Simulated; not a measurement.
Relaxation path of C2H5FSi (intended: SMILES C=C(F)[SiH3]) (positions of C1 and F3 exchanged; pre-relaxed with B3LYP (VWN5)/def2-TZVP). Method: frozen-core MP2/def2-TZVP, restricted.

SMILES: C#C[SiH3].F
```xyz
9

C     -1.4097    -0.6221     0.8531
C     -0.2763    -0.2999     0.5874
F     -1.6664     0.5590    -2.0468
Si     1.4677     0.1703     0.2388
H     -1.4522     0.2377    -1.1950
H     -2.4060    -0.9099     1.0975
H      1.9348    -0.5777    -0.9457
H      2.2803    -0.1817     1.4220
H      1.5278     1.6244    -0.0112
```
Charge 0, spin multiplicity 1.

Energy above the end point at the optimiser's evaluations (trial steps that it rejected included):

```
evaluation | kcal/mol
        1 | ############################## 0.33
        2 | ## 0.02
        3 | # 0.01
        4 |  0.01
        5 |  0.00
        6 |  0.00
        7 |  0.00
        8 |  0.00
        9 |  0.00
       10 |  0.00
```

Distances along the way (Å):

| evaluation | C2–H5 | C1–H5 | C2–F3 | F3–H5 |
|---|---|---|---|---|
| 1 | 2.20 | 2.22 | 3.10 | 0.94 |
| 2 | 2.17 | 2.22 | 3.07 | 0.93 |
| 4 | 2.18 | 2.24 | 3.06 | 0.93 |
| 6 | 2.17 | 2.25 | 3.05 | 0.93 |
| 8 | 2.17 | 2.25 | 3.04 | 0.93 |
| 10 | 2.17 | 2.24 | 3.05 | 0.93 |

Outcome: it ends as a complex of C2H4Si + FH (closest contact C2···H5 2.2 Å), SMILES C#C[SiH3].F; minimum of the loosely bound pieces (Cs). Distances between the pieces and their soft modes are only loosely converged. Another start of this set ends 9.65 kcal/mol lower at this level (the intended structure, SMILES C=C(F)[SiH3]; Cs).
